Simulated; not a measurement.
Exchange energies: the exact (Fock) value of the Kohn-Sham orbitals and density-functional approximations, as 100 (|E| - |E exact|)/|E exact|, negative where the magnitude is too small. Species: Ba [Xe] 6s2; Br2+ [Ar] 3d10 4s2 4p3; Tb4+ [Xe] 4f7; Al+ [Ne] 3s2; F8+ 1s1. Method: non-relativistic Kohn-Sham, PBE, spin-polarised, spherical densities, point nucleus; computed with a radial shooting solver on a logarithmic mesh with Libxc functionals. Every spin shell is full or empty, so the densities are truly spherical. Functionals are evaluated on that one density, not self-consistently.

functional             Ba      Br2+      Tb4+       Al+       F8+
exact (hartree)  -189.055  -88.9945  -241.386  -17.8561  -2.80622
LDA                 -4.65     -5.57     -4.21     -8.42    -14.21
B88                 +0.02     +0.11     +0.13     +0.11     -0.83
PBE                 -0.42     -0.37     -0.30     -0.42     -2.05
PBEsol              -2.18     -2.51     -1.93     -3.58     -6.30
RPBE                -0.25     -0.10     -0.15     +0.23     -0.37
PW86                -0.23     +0.10     -0.22     +0.75     -0.31
AM05                -4.35     -5.10     -3.95     -7.27    -11.00
SOGGA               -2.19     -2.52     -1.94     -3.63     -6.52
B86b                -0.01     +0.11     +0.08     +0.23     -1.10
EV93                -0.37     +0.08     -0.35     +1.75     +3.76
SCAN                +0.13     +0.28     +0.16     +0.31     +0.02
r2SCAN              -0.14     +0.01     -0.09     +0.08     +0.02
Tao-Mo              -0.83     -0.62     -0.76     +0.09     +0.03
TASK                -2.22     -2.42     -1.97     -2.99     +0.02

Time and hardware: 5 timed runs behind this took 0.09 to 0.4 s of wall time each (median 0.31 s), on one thread (processor not recorded).
